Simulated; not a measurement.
Reactions of `OC(F)[SiH3]`.

Program: an electronic-structure code. Geometries: PBE0-D4/def2-TZVP. ΔE: electronic, gas phase. CBS: MP2 limit from def2 TZ/QZ plus the TZ coupled-cluster correction, frozen cores. This one scheme is used for every species, atoms too. DFT in def2-TZVPP. Open shells (•) are unrestricted, without spin–orbit coupling. Spin–orbit coupling would lower the free atoms: a little for C, F, O, Si. For Ge outer-core shells are correlated without core-valence functions, so the limit isn't a true one: a few kJ/mol of doubt a bond, and 10 to 20 or more in all where bonds break to atoms. Scalar relativity is left out up to krypton. One conformer a species, not always the lowest.

| reaction | CCSD(T)/CBS(def2) (kcal/mol) |
| --- | --- |
| `OC(F)[SiH3]` + `N=C(O)F` → `O/C(F)=N/[SiH3]` + `OCF` | -19.2 |
| `OC(F)[SiH3]` → `[CH]F` + `O[SiH3]` | 56.7 |
| `OC(F)[SiH3]` + H₂ → SiH₄ + `OCF` | -12.3 |
| `OC(F)[SiH3]` → C• + F• + 5 H• + O• + Si• | 733.9 |
| `OC(F)[SiH3]` + CH₃SH → `CSC(O)[SiH3]` + H–F | ? |
| `OC(F)[SiH3]` + `O[SiH2]F` → `OC(F)O[SiH2]F` + SiH₄ | -0.6 |
| `OC(F)[SiH3]` + `[SiH3][GeH3]` → `[SiH3][SiH2][GeH3]` + `OCF` | -9.5 |
| `OC(F)[SiH3]` + HCl → `OC([SiH3])Cl` + H–F | ? |
| `OC(F)[SiH3]` + `NC=O` → `O=CNC(F)[SiH3]` + H₂O | -5.0 |
| `OC(F)[SiH3]` → `OCF` + `[SiH2]` | ? |

**Question.** Fill in the missing values. (Best estimate.)

**Answer.** The calculation gave: `OC(F)[SiH3]` + CH₃SH → `CSC(O)[SiH3]` + H–F: -6.7 kcal/mol; `OC(F)[SiH3]` + HCl → `OC([SiH3])Cl` + H–F: -4.0 kcal/mol; `OC(F)[SiH3]` → `OCF` + `[SiH2]`: +48.9 kcal/mol.

Largest T1 diagnostic: 0.018, for `[CH]F`.

Wall-clock times of runs on species here (2 to 13 atoms): PBE0-D4/def2-TZVPP single point (21 runs), 0.05 to 3.7 s each; PBE0-D4/def2-TZVP relaxation (21 runs), 0.15 s to 2.5 min each; CCSD(T)/def2-TZVPP single point (21 runs), 0.1 s to 5.6 min each; PBE0-D4/def2-TZVP vibrational analysis (18 runs), 0.15 s to 2.4 min each. They ran on 2 to 4 threads of various AMD EPYC, Arm Neoverse and Intel Xeon processors (where recorded). Some hosts were shared, so the times are rough. The program was a development build.
